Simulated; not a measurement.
Harmonic frequencies (cm⁻¹) at PBE0-D4/def2-TZVP from the program: 36, 84, 119, 225, 457, 513, 527, 638, 727, 760, 812, 843, 864, 885, 890, 913, 965, 1019, 1065, 1395, 2154, 2157, 2158, 2233, 2236, 3066, 3126.

Each molecule was computed in one conformer, which needn't be the lowest.

Task: Which molecule is it?
A. `F[SiH2][CH2][GeH3]`
B. `C[SiH](F)[GeH3]`
C. `[CH3][GeH]([F])[SiH3]`
D. `C[SiH2][GeH2][F]`

Result: A.

Wall times of runs on species here: PBE0-D4/def2-TZVP vibrational analysis (4 runs), 2.2 to 3 min each. They ran on 4 threads of Arm Neoverse V1 or Intel Xeon Platinum 8259CL (where recorded). Some shared hosts; development build.
